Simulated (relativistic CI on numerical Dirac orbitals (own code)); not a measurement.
Bk19+: computed level list

Method of calculation: Dirac-Coulomb-Breit CI, orbitals from a KLI potential per configuration, model QED (radiative potential, 1s self-energy scaled to tabulated hydrogen-like ionisation energies), unscaled Slater integrals (own radial code, finite nucleus).

Configurations in the expansion (outside the closed core [Kr] 4d10 4f14): 5s2 5p6 5d10, 5s2 5p6 5d9 5f, 5s2 5p6 5d9 6s, 5s2 5p6 5d9 5g, 5s2 5p6 5d9 6p, 5s2 5p5 5d10 5f, 5s2 5p6 5d9 6d, 5s2 5p5 5d10 5g, 5s 5p6 5d10 5f, 5s2 5p5 5d10 6s, 5s2 5p6 5d9 7s, 5s2 5p6 5d9 6f, 5s2 5p6 5d9 7p, 5s2 5p5 5d10 6p, 5s 5p6 5d10 5g, 5s2 5p6 5d9 7d, 5s2 5p6 5d9 6g, 5s2 5p6 5d9 8s, 5s2 5p6 5d9 8p. Double excitations out of closed p, d and f shells are left out; levels of such configurations are missing from the list, as are those of other unlisted configurations, and high levels can miss mixing partners.

| No. | Configuration | Term | J | E (cm⁻¹) | % | Next component (%) | Lifetime (s) | jj configuration (%) |
| --- | --- | --- | --- | --- | --- | --- | --- | --- |
| 1 | 5s2 5p6 5d10 | 1S | 0 | 0 | 100 |  |  | closed (100) |
| 2 | 5s2 5p6 5d9 6s | 3D | 3 | 907862 | 100 |  |  | 5d5/2^5 6s (100) |
| 3 | 5s2 5p6 5d9 6s | 1D | 2 | 916029 | 53 | 47 3D | 1.88e-07 | 5d5/2^5 6s (99) |
| 4 | 5s2 5p6 5d9 6s | 3D | 1 | 1016088 | 100 |  | 5.31e-05 | 5d3/2^3 5d5/2^6 6s (100) |
| 5 | 5s2 5p6 5d9 6s | 3D | 2 | 1022221 | 53 | 47 1D | 1.50e-07 | 5d3/2^3 5d5/2^6 6s (99) |
| 6 | 5s2 5p6 5d9 5f | 3P° | 0 | 1022715 | 100 |  | 5.64e-02 | 5d5/2^5 5f5/2 (100) |
| 7 | 5s2 5p6 5d9 5f | 3P° | 1 | 1034305 | 84 | 16 3D° | 1.03e-09 | 5d5/2^5 5f5/2 (86) |
| 8 | 5s2 5p6 5d9 5f | 3D° | 2 | 1054603 | 45 | 44 3P° | 8.18e-08 | 5d5/2^5 5f5/2 (70) |
| 9 | 5s2 5p6 5d9 5f | 3H° | 5 | 1055901 | 59 | 37 1H° |  | 5d5/2^5 5f5/2 (99) |
| 10 | 5s2 5p6 5d9 5f | 3H° | 6 | 1066118 | 100 |  | 7.02e-02 | 5d5/2^5 5f7/2 (100) |
| 11 | 5s2 5p6 5d9 5f | 3F° | 3 | 1069851 | 58 | 28 3D° | 5.38e-08 | 5d5/2^5 5f5/2 (88) |
| 12 | 5s2 5p6 5d9 5f | 3G° | 4 | 1074235 | 46 | 19 3F° | 3.37e-06 | 5d5/2^5 5f5/2 (96) |
| 13 | 5s2 5p6 5d9 5f | 1D° | 2 | 1074386 | 50 | 31 3F° | 1.67e-06 | 5d5/2^5 5f7/2 (70) |
| 14 | 5s2 5p6 5d9 5f | 3F° | 4 | 1089601 | 61 | 33 1G° | 7.67e-07 | 5d5/2^5 5f7/2 (97) |
| 15 | 5s2 5p6 5d9 5f | 3G° | 5 | 1098227 | 79 | 19 1H° | 4.40e-03 | 5d5/2^5 5f7/2 (99) |
| 16 | 5s2 5p6 5d9 5f | 1F° | 3 | 1104578 | 42 | 40 3D° | 7.97e-07 | 5d5/2^5 5f7/2 (86) |
| 17 | 5s2 5p6 5d9 5f | 3D° | 1 | 1119442 | 82 | 16 3P° | 1.17e-11 | 5d5/2^5 5f7/2 (46) |
| 18 | 5s2 5p6 5d9 6p | 3P° | 2 | 1154910 | 50 | 28 3D° | 9.52e-11 | 5d5/2^5 6p1/2 (90) |
| 19 | 5s2 5p6 5d9 5f | 3H° | 4 | 1159801 | 77 | 17 1G° | 4.06e-05 | 5d3/2^3 5d5/2^6 5f5/2 (96) |
| 20 | 5s2 5p6 5d9 6p | 3F° | 3 | 1161834 | 46 | 33 1F° | 8.09e-11 | 5d5/2^5 6p1/2 (98) |
| 21 | 5s2 5p6 5d9 5f | 1D° | 2 | 1166418 | 45 | 23 3P° | 8.66e-10 | 5d3/2^3 5d5/2^6 5f5/2 (62) |
| 22 | 5s2 5p6 5d9 5f | 3D° | 2 | 1177626 | 45 | 38 3F° | 8.16e-09 | 5d3/2^3 5d5/2^6 5f7/2 (64) |
| 23 | 5s2 5p6 5d9 5f | 1H° | 5 | 1187488 | 44 | 38 3H° | 4.54e-05 | 5d3/2^3 5d5/2^6 5f7/2 (99) |
| 24 | 5s2 5p6 5d9 5f | 3G° | 3 | 1191593 | 70 | 19 3F° | 7.29e-09 | 5d3/2^3 5d5/2^6 5f5/2 (75) |
| 25 | 5s2 5p6 5d9 5f | 1F° | 3 | 1203812 | 48 | 28 3D° | 2.10e-08 | 5d3/2^3 5d5/2^6 5f7/2 (73) |
| 26 | 5s2 5p6 5d9 5f | 3G° | 4 | 1204260 | 47 | 32 1G° | 2.57e-07 | 5d3/2^3 5d5/2^6 5f7/2 (98) |
| 27 | 5s2 5p6 5d9 6p | 3F° | 2 | 1266836 | 78 | 16 1D° | 8.01e-11 | 5d3/2^3 5d5/2^6 6p1/2 (99) |
| 28 | 5s2 5p6 5d9 6p | 3D° | 1 | 1272468 | 46 | 29 1P° | 4.08e-11 | 5d3/2^3 5d5/2^6 6p1/2 (95) |
| 29 | 5s2 5p6 5d9 6p | 3F° | 4 | 1376568 | 100 |  | 1.23e-11 | 5d5/2^5 6p3/2 (100) |
| 30 | 5s2 5p6 5d9 6p | 1P° | 1 | 1377540 | 42 | 34 3P° | 4.44e-12 | 5d5/2^5 6p3/2 (81) |

Energies count from the lowest computed level; ° marks odd parity; lifetimes are radiative, by E1, M1, E2, M2, E3 decay to levels of this space only; some are left blank where a channel outside the calculation adds to the decay or the decay crosses a small, uncertain gap. Filled j subshells are mostly left out of the jj labels.

The mean weight of the leading LS term, summed over parents, in these 30 levels is 65 %, and that of the leading jj configuration (from the same eigenvectors) 89 %, so jj coupling describes them better and the LS labels are nominal.

At this charge energies of transitions that change n are usually good to better than 1 %, and those within a shell (Δn = 0) to a few per cent.

LS names give the leading component of a level, which can be under half, so a name can repeat, a term be missing and a line seem to break the LS rules.

The run behind this needed 1.5 s of wall time on one thread of Intel Xeon 6975P-C (Granite Rapids). The host was shared with other jobs.
